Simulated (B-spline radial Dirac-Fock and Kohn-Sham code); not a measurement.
Elastic scattering of 2.82 keV electrons by the Rn atom

These are calculated numbers from a B-spline atomic structure program; the model is relativistic (Dirac) partial waves in the static field of the Dirac-Fock atom with Furness-McCarthy exchange, without polarisation or absorption potentials.

```csv
θ (°),dσ/dΩ (a₀²/sr),Sherman function
0,252,0.000
10,10.2,0.002
20,1.36,-0.006
30,0.454,-0.021
40,0.214,0.014
50,0.123,0.078
60,0.0736,0.070
70,0.0466,-0.078
80,0.0391,-0.209
90,0.0452,-0.116
100,0.0512,0.043
110,0.0432,0.190
120,0.0213,0.377
130,0.00703,0.161
140,0.0313,-0.284
150,0.110,-0.150
160,0.227,-0.078
170,0.332,-0.034
180,0.375,0.000
```

The total elastic cross section is 7.20 a₀², the first transport cross section 0.940 a₀² and the second, weighted with (3/2) sin²θ, 0.967 a₀². The mean deflection is ⟨1 − cos θ⟩ = 0.131, and 5.4 % of the collisions scatter beyond 90°.

On this grid of angles the cross section has minima near 80°, 130°.
